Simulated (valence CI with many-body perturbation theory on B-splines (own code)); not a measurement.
## Bh XXXV: E2, M1 decay

Method: configuration interaction combined with many-body perturbation theory (CI+MBPT): five valence electrons over a frozen Dirac-Fock core [Xe] 4f14, radial functions for each j: 7 s, 7 p, 8 d, 6 f, 4 g, 1 h, with the one-electron correlation potential Σ1 (screened to all orders), the two-electron term Σ2, the three-electron term Σ3, Breit, model QED; selected single and double excitations, second order for the rest, scaled by the run's own slope (own B-spline code, finite nucleus).

No measured spectrum was set against this ion. As an estimate, large intervals hold to a few tenths of a per cent, small ones and those within an open d or f shell to about a per cent. Excitations out of the core, of the other parity, are not computed and may begin above about 117 eV (a cautious bound); beyond it only levels of the ground parity were kept, without lifetimes.

Lines 51 to 100 of 120 in falling wavelength, among levels below 116.92 eV, chosen from the decays that carry over 1 % of a level's rate. Wavelengths and rates use the calculated energies. Electric multipoles are in the length gauge, E1 and E2 with the static RPA response of the core. S is in atomic units (e²a₀⁴ for E2 and M2, e²a₀⁶ for E3), for M1 in squared Bohr magnetons. Weak lines are less certain than strong ones. Lines between different terms over intervals too small for the method are left out, as are lines whose strength nearly cancels.

Levels are named by their leading jj configuration (3d3/2^4 stands for four electrons in 3d with j = 3/2), which in mixed levels can hold well under half, so a name can repeat and another be missing. Letters in brackets count levels of one name in rising energy.

```csv
λ vac (nm),Upper,Lower,Type,A (s⁻¹),S (a.u.)
42.67,(5d3/2 5d5/2^4) J=7/2 [a],(5d3/2^2 5d5/2^3) J=5/2 [b],M1,8.44e+04,1.94e+00
42.63,(5d3/2 5d5/2^4) J=5/2 [a],(5d3/2^2 5d5/2^3) J=7/2 [a],M1,1.23e+05,2.13e+00
42.60,(5d3/2 5d5/2^4) J=9/2,(5d3/2^2 5d5/2^3) J=7/2 [b],M1,4.95e+04,1.42e+00
42.54,(5d3/2^3 5d5/2^2) J=3/2 [a],(5d3/2^4 5d5/2) J=5/2,M1,2.56e+05,2.92e+00
42.47,(5d3/2^2 5d5/2^3) J=13/2,(5d3/2^3 5d5/2^2) J=11/2,M1,3.98e+04,1.58e+00
41.88,(5d3/2 5d5/2^4) J=9/2,(5d3/2^2 5d5/2^3) J=9/2 [b],M1,1.57e+05,4.28e+00
41.76,(5d3/2 5d5/2^4) J=3/2 [a],(5d3/2^2 5d5/2^3) J=5/2 [b],M1,7.23e+04,7.80e-01
41.68,(5d3/2^2 5d5/2^3) J=7/2 [b],(5d3/2^3 5d5/2^2) J=5/2 [b],M1,5.08e+03,1.09e-01
41.60,(5d3/2^2 5d5/2^3) J=3/2 [a],(5d3/2^3 5d5/2^2) J=3/2 [a],M1,2.34e+05,2.50e+00
41.49,(5d3/2 5d5/2^4) J=3/2 [a],(5d3/2^2 5d5/2^3) J=3/2 [a],M1,2.62e+05,2.78e+00
41.42,(5d3/2 5d5/2^4) J=5/2 [b],(5d3/2^2 5d5/2^3) J=3/2 [b],M1,8.83e+04,1.40e+00
41.33,(5d3/2^2 5d5/2^3) J=5/2 [b],(5d3/2^3 5d5/2^2) J=3/2 [a],M1,3.94e+04,6.19e-01
41.23,(5d3/2^2 5d5/2^3) J=5/2 [c],(5d3/2^3 5d5/2^2) J=5/2 [b],M1,9.39e+03,1.46e-01
41.13,(5d3/2^2 5d5/2^3) J=3/2 [b],(5d3/2^3 5d5/2^2) J=5/2 [b],M1,7.26e+04,7.49e-01
40.99,(5d3/2^2 5d5/2^3) J=9/2 [b],(5d3/2^3 5d5/2^2) J=9/2,M1,1.79e+05,4.57e+00
40.85,(5d3/2 5d5/2^4) J=11/2,(5d3/2^2 5d5/2^3) J=13/2,M1,5.64e+04,1.71e+00
40.70,(5d3/2^2 5d5/2^3) J=5/2 [b],(5d3/2^3 5d5/2^2) J=7/2 [a],M1,9.16e+04,1.37e+00
40.46,(5d3/2 5d5/2^4) J=3/2 [a],(5d3/2^2 5d5/2^3) J=1/2 [a],M1,1.86e+05,1.83e+00
40.33,(5d3/2^2 5d5/2^3) J=7/2 [b],(5d3/2^3 5d5/2^2) J=9/2,M1,5.44e+04,1.06e+00
40.27,(5d3/2^2 5d5/2^3) J=1/2 [b],(5d3/2^3 5d5/2^2) J=1/2,M1,1.17e+05,5.66e-01
40.19,(5d3/2^3 5d5/2^2) J=9/2,(5d3/2^4 5d5/2) J=5/2,E2,3.26e+02,3.05e-02
40.05,(5d3/2 5d5/2^4) J=7/2 [a],(5d3/2^2 5d5/2^3) J=9/2 [a],M1,1.69e+05,3.23e+00
39.94,(5d3/2^2 5d5/2^3) J=7/2 [a],(5d3/2^3 5d5/2^2) J=5/2 [a],M1,7.30e+04,1.38e+00
39.91,(5d3/2^2 5d5/2^3) J=7/2 [c],(5d3/2^3 5d5/2^2) J=7/2 [b],M1,6.80e+04,1.28e+00
39.32,(5d3/2^2 5d5/2^3) J=9/2 [b],(5d3/2^3 5d5/2^2) J=11/2,M1,5.78e+04,1.30e+00
39.02,(5d3/2 5d5/2^4) J=5/2 [a],(5d3/2^2 5d5/2^3) J=5/2 [a],M1,5.75e+05,7.61e+00
38.93,(5d3/2^3 5d5/2^2) J=5/2 [b],(5d3/2^4 5d5/2) J=5/2,M1,3.39e+03,4.45e-02
38.93,(5d3/2^3 5d5/2^2) J=5/2 [b],(5d3/2^4 5d5/2) J=5/2,E2,1.41e+03,6.77e-02
38.90,(5d3/2 5d5/2^4) J=11/2,(5d3/2^2 5d5/2^3) J=9/2 [a],M1,7.38e+04,1.93e+00
38.87,(5d3/2 5d5/2^4) J=7/2 [a],(5d3/2^2 5d5/2^3) J=7/2 [a],M1,1.46e+05,2.55e+00
38.66,(5d3/2^2 5d5/2^3) J=3/2 [c],(5d3/2^3 5d5/2^2) J=3/2 [b],M1,4.37e+04,3.74e-01
38.47,(5d3/2 5d5/2^4) J=11/2,(5d3/2^2 5d5/2^3) J=11/2,M1,2.34e+05,5.93e+00
38.40,(5d3/2^2 5d5/2^3) J=7/2 [c],(5d3/2^3 5d5/2^2) J=5/2 [b],M1,3.03e+04,5.09e-01
38.26,(5d3/2^2 5d5/2^3) J=9/2 [b],(5d3/2^3 5d5/2^2) J=7/2 [a],M1,4.94e+04,1.03e+00
37.84,(5d3/2^2 5d5/2^3) J=5/2 [c],(5d3/2^3 5d5/2^2) J=3/2 [a],M1,4.97e+04,5.99e-01
37.82,(5d3/2 5d5/2^4) J=5/2 [b],(5d3/2^2 5d5/2^3) J=5/2 [b],M1,1.19e+05,1.43e+00
37.75,(5d3/2^2 5d5/2^3) J=3/2 [b],(5d3/2^3 5d5/2^2) J=3/2 [a],M1,3.40e+04,2.71e-01
37.68,(5d3/2^2 5d5/2^3) J=7/2 [b],(5d3/2^3 5d5/2^2) J=7/2 [a],M1,3.53e+03,5.60e-02
37.61,(5d3/2^3 5d5/2^2) J=1/2,(5d3/2^4 5d5/2) J=5/2,E2,9.25e+02,1.24e-02
37.60,(5d3/2 5d5/2^4) J=5/2 [b],(5d3/2^2 5d5/2^3) J=3/2 [a],M1,3.92e+04,4.63e-01
37.50,(5d3/2^3 5d5/2^2) J=7/2 [b],(5d3/2^4 5d5/2) J=5/2,M1,4.47e+03,6.99e-02
37.31,(5d3/2^2 5d5/2^3) J=5/2 [c],(5d3/2^3 5d5/2^2) J=7/2 [a],M1,1.10e+05,1.27e+00
37.25,(5d3/2^2 5d5/2^3) J=7/2 [c],(5d3/2^3 5d5/2^2) J=9/2,M1,6.54e+04,1.00e+00
37.06,(5d3/2 5d5/2^4) J=9/2,(5d3/2^2 5d5/2^3) J=9/2 [a],M1,5.08e+03,9.59e-02
37.01,(5d3/2^2 5d5/2^3) J=9/2 [c],(5d3/2^3 5d5/2^2) J=7/2 [b],M1,7.01e+04,1.32e+00
36.98,(5d3/2^2 5d5/2^3) J=5/2 [d],(5d3/2^3 5d5/2^2) J=3/2 [b],M1,6.94e+04,7.81e-01
36.81,(5d3/2^2 5d5/2^3) J=3/2 [a],(5d3/2^3 5d5/2^2) J=5/2 [a],M1,1.32e+05,9.79e-01
36.67,(5d3/2 5d5/2^4) J=9/2,(5d3/2^2 5d5/2^3) J=11/2,M1,4.97e+04,9.08e-01
36.59,(5d3/2^2 5d5/2^3) J=5/2 [b],(5d3/2^3 5d5/2^2) J=5/2 [a],M1,3.11e+03,3.39e-02
36.05,(5d3/2 5d5/2^4) J=9/2,(5d3/2^2 5d5/2^3) J=7/2 [a],M1,7.33e+04,1.27e+00
```

Timing: the calculation behind this needed 13 min on one thread of Intel Xeon at 2.3 GHz. The host was shared with other jobs, which can slow a run.
